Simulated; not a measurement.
Question: U2+, configuration [Rn] 5f4. Method: Dirac Kohn-Sham, PW91, spin-unpolarised, spherical densities, point nucleus; open shells fill j = l - 1/2 first; computed with a radial shooting solver on a logarithmic mesh with Libxc functionals. Some entries of the table are withheld. Estimate them.

| orbital | occ. | eigenvalue (eV) | <r^2> (bohr^2) | <r> (bohr) |
|---|---|---|---|---|
| 1s1/2 | 2 | -115852.1 | 0.0002613 | 0.01364 |
| 2s1/2 | 2 | -21642.24 | 0.003852 | 0.05648 |
| 2p1/2 | 2 | -20864.16 | 0.002656 | 0.04575 |
| 2p3/2 | 4 | -17033.36 | 0.003821 | 0.05599 |
| 3s1/2 | 2 | -5468.569 | 0.02492 | 0.1471 |
| 3p1/2 | 2 | -5116.079 | (1) | 0.1382 |
| 3p3/2 | 4 | -4233.387 | (2) | 0.1566 |
| 3d3/2 | 4 | -3677.370 | 0.02141 | 0.1351 |
| 3d5/2 | 6 | -3498.402 | 0.02304 | 0.1405 |
| 4s1/2 | 2 | -1399.253 | 0.1157 | 0.3199 |
| 4p1/2 | 2 | -1240.667 | 0.1155 | 0.3183 |
| 4p3/2 | 4 | -1010.552 | 0.1430 | 0.3548 |
| 4d3/2 | 4 | -758.6303 | 0.1425 | 0.3517 |
| 4d5/2 | 6 | -716.3418 | 0.1513 | 0.3626 |
| 4f5/2 | 6 | -385.3021 | 0.1453 | 0.3521 |
| 4f7/2 | 8 | -374.2889 | 0.1497 | 0.3575 |
| 5s1/2 | 2 | -317.0831 | 0.4988 | 0.6679 |
| 5p1/2 | 2 | -255.6686 | 0.5431 | 0.6953 |
| 5p3/2 | 4 | -201.3542 | 0.6743 | 0.7750 |
| 5d3/2 | 4 | -111.8461 | 0.8623 | (3) |
| 5d5/2 | 6 | -103.8423 | 0.9202 | (4) |
| 6s1/2 | 2 | -57.7129 | 2.478 | 1.489 |
| 6p1/2 | 2 | -40.3613 | 3.141 | 1.672 |
| 6p3/2 | 4 | -31.8449 | 4.107 | 1.911 |
| 7s1/2 | 0 | -14.2563 | 14.72 | 3.641 |
| 5f5/2 | 4 | -13.5102 | 2.966 | 1.534 |
| 6d3/2 | 0 | -13.3849 | 9.207 | 2.832 |
| 6d5/2 | 0 | -12.7939 | 9.964 | 2.948 |
| 5f7/2 | 0 | -12.7479 | 3.201 | 1.590 |

Answer: 
(1) 3p1/2 <r^2> (bohr^2): 0.02240
(2) 3p3/2 <r^2> (bohr^2): 0.02853
(3) 5d3/2 <r> (bohr): 0.8709
(4) 5d5/2 <r> (bohr): 0.8997

Time and hardware: the run behind this needed 0.23 s of wall time on one thread (processor not recorded).
